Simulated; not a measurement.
Zr IV, 37 electrons, occupied as [Ar] 3d10 4s2 4p5.5 4d1 4f0.5 (fractional occupations, a model configuration). Calculated with a radial shooting solver on a logarithmic mesh with Libxc functionals: Dirac Kohn-Sham, PBE, spin-unpolarised, spherical densities, finite nucleus; open shells are shared between the two j in proportion to 2j + 1; Fermi nuclear charge, rms radius 4.2694 fm.

Normalised radial functions P(r) = r R(r) (large component), r in bohr:

| r | 4p1/2 | 4p3/2 |
|---|---|---|
| 0.001444 | 0.0014 | 0.0006 |
| 0.002261 | 0.0027 | 0.0014 |
| 0.00351 | 0.0053 | 0.0033 |
| 0.00545 | 0.0108 | 0.0077 |
| 0.00853 | 0.0223 | 0.0175 |
| 0.01324 | 0.0452 | 0.0381 |
| 0.02057 | 0.0885 | 0.0784 |
| 0.03193 | 0.1612 | 0.1485 |
| 0.04998 | 0.2597 | 0.2474 |
| 0.0776 | 0.3258 | 0.3212 |
| 0.1205 | 0.2346 | 0.2467 |
| 0.1886 | -0.1181 | -0.0912 |
| 0.2928 | -0.4864 | -0.4711 |
| 0.4547 | -0.3144 | -0.3388 |
| 0.706 | 0.4626 | 0.4176 |
| 1.105 | 0.9915 | 0.9772 |
| 1.716 | 0.6819 | 0.7006 |
| 2.664 | 0.1834 | 0.1971 |
| 4.17 | 0.0140 | 0.0160 |
| 6.474 | 0.0002 | 0.0002 |
| 10.05 | 0.0000 | 0.0000 |

4p1/2: eigenvalue -64.290 eV, 2 radial nodes at r = 0.167, 0.555 bohr, <r> = 1.31 bohr, 90 % of the charge inside 1.93 bohr. 4p3/2: eigenvalue -62.393 eV, 2 radial nodes at r = 0.171, 0.567 bohr, <r> = 1.33 bohr, 90 % of the charge inside 1.96 bohr.

The calculation behind this took 0.18 s of wall time on one thread (processor not recorded).
